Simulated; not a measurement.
Reactions of CH8GeSSi (`[SiH3]S[CH2][GeH3]`).

Computed with an electronic-structure code on PBE0-D4/def2-TZVP structures; ΔE is electronic, products minus reactants. CBS: MP2 limit from def2 TZ/QZ plus the TZ coupled-cluster correction, frozen cores. This one scheme is used for every species. Elements past krypton have def2 core potentials. For Ge, Sn outer-core shells are correlated without core-valence functions, which leaves a few kJ/mol of doubt a bond. Scalar relativity is left out up to krypton. Each species was taken in one conformer, which may not be the lowest.

Question: Order these by ΔE at CCSD(T)/CBS, lowest first. (Estimate.)
A. `[SiH3]S[CH2][GeH3]` + NH₃ → `N[CH2][GeH3]` + `[SiH3]S`
B. `[SiH3]S[CH2][GeH3]` → `CS[SiH3]` + `[GeH2]`
C. `[SiH3]S[CH2][GeH3]` + `CC[SiH2]O` → `CC[SiH2]O[SiH3]` + `S[CH2][GeH3]`
D. `[SiH3]S[CH2][GeH3]` → `[CH3][GeH]([SiH3])[SH]`
E. `[SiH3]S[CH2][GeH3]` + `[NH2][SnH3]` → `[SiH3][NH][SnH3]` + `S[CH2][GeH3]`

Answer: D (-70.1 kJ/mol), C (-50.0 kJ/mol), E (-2.9 kJ/mol), A (+39.8 kJ/mol), B (+156.0 kJ/mol).

Largest T1 diagnostic: 0.013, for `[NH2][SnH3]`.

Wall-clock times of runs on species here: PBE0-D4/def2-TZVP vibrational analysis (10 runs), 3 s to 3.5 min each. They ran on 2 to 4 threads of various AMD EPYC, Arm Neoverse and Intel Xeon processors (where recorded). Some shared hosts; development build.
